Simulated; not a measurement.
Species: the radium ion Ra0.5+. Configuration: [Hg] 7s2 6p(up 3, down 2.5) (fractional occupations, a model configuration). Calculated with a radial shooting solver on a logarithmic mesh with Libxc functionals: scalar-relativistic Kohn-Sham, PBE, spin-polarised, spherical densities, point nucleus.

Unscreened Slater integrals over Kohn-Sham orbitals (cm^-1). They are taken over the spin-up orbitals.

| integral | value |
|---|---|
| F0(7s,7s) | 45751 |
| F0(7s,6p) | 55884 |
| G1(7s,6p) | 5685.0 |
| F0(7s,6s) | 57240 |
| G0(7s,6s) | 2379.6 |
| F0(6p,6p) | 95840 |
| F2(6p,6p) | 52351 |
| F0(6p,6s) | 104940 |
| G1(6p,6s) | 65468 |
| F0(6s,6s) | 118550 |

Derived for the open shells (J is the average intra-shell exchange parameter used in DFT+U). 6p: J = F2/5 = 10470 cm^-1.

Cost: the run behind this needed 0.34 s (wall time) on one thread (processor not recorded).
